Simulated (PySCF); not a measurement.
All values below come from PBE-D3(BJ)/def2-TZVP // BP86-D3(BJ)/def2-SVP run with PySCF 2.14.0. Isolated molecules, 0 K electronic values unless said otherwise. One relaxed conformer stands for a flexible species; it need not be the lowest. 

Reference species: [Mo(OH)4(CH3)2] (neutral, multiplicity 1).

The LUMO is -3.92 eV and the charge on the central atom (Mulliken) is 1.20 e.

Changed species: [Mo(CH3)6] (6 of 6 OH replaced by CH3; the reference has 2 of 6 OH replaced by CH3).

Predict the effect on the LUMO and charge on the central atom (Mulliken).

the LUMO rises by 0.88 eV, to -3.04 eV; the charge on the central atom (Mulliken) drops by 0.32 e, to 0.88 e.
